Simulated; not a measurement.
The thulium ion Tm+, 68 electrons, occupied as [Xe] 4f13 5f1 (not the ground configuration).

All-electron calculation, Dirac Kohn-Sham, exchange-only LDA, spin-unpolarised, spherical densities, point nucleus; open shells are shared between the two j in proportion to 2j + 1. Program: a radial shooting solver on a logarithmic mesh with Libxc functionals.

Energy parts (eV):
total: -369154.03
kinetic: 408902.67
electron-nucleus: -914931.05
Hartree: 144249.48
exchange: -7375.13

Orbitals (lengths in bohr, moments of r in powers of bohr; <r^-3> diverges for s and p1/2; r(max) is where P^2 peaks; r(90%) holds 90 % of the orbital's charge):
orbital      occ.  eigenvalue (eV)   <1/r>   <r^-3>   r(max)  r(90%)  small-component weight
1s1/2           2        -59175.16   79.06        -  0.01262  0.0363                6.68e-02
2s1/2           2        -9986.637   19.05        -  0.07212   0.131                1.49e-02
2p1/2           2        -9521.987   19.02        -  0.05404   0.116                1.50e-02
2p3/2           4        -8542.882   16.42    12810  0.06036   0.126                1.37e-02
3s1/2           2        -2251.100   6.972        -   0.2037   0.324                4.83e-03
3p1/2           2        -2046.313   6.891        -   0.1913   0.316                4.78e-03
3p3/2           4        -1839.651   6.223     2809   0.2045   0.336                4.42e-03
3d3/2           4        -1489.232   6.112    480.0   0.1610   0.308                4.30e-03
3d5/2           6        -1444.030   5.950    417.8   0.1647   0.313                4.20e-03
4s1/2           2        -450.5085   2.921        -   0.4649   0.717                1.56e-03
4p1/2           2        -368.2102   2.813        -   0.4664   0.738                1.48e-03
4p3/2           4        -321.3629   2.578    636.4   0.4947   0.785                1.34e-03
4d3/2           4        -185.7786   2.357    93.28   0.4962   0.852                1.16e-03
4d5/2           6        -177.2598   2.299    79.64   0.5054   0.869                1.12e-03
4f5/2     5.57143         -13.6181   1.706    11.77   0.4924    1.39                6.73e-04
4f7/2     7.42857         -12.4194   1.674    11.18   0.4981    1.43                6.54e-04
5s1/2           2         -63.2925   1.086        -    1.092    1.78                3.14e-04
5p1/2           2         -41.0234  0.9508        -    1.192    2.05                2.44e-04
5p3/2           4         -35.2352  0.8676    76.66    1.283    2.22                2.09e-04
5f5/2    0.428571          -2.0288  0.1237  0.01863    8.300    13.5                4.05e-06
5f7/2    0.571429          -2.0270  0.1238  0.02111    8.310    13.5                4.20e-06

The highest occupied level is 5f7/2 at -2.027 eV. Summed over all electrons, <r^2> = 133.7 bohr^2, which gives a Langevin (diamagnetic) susceptibility term of -106 x 10^-6 cm^3/mol.

The calculation behind this took 0.16 s on one thread (processor not recorded).
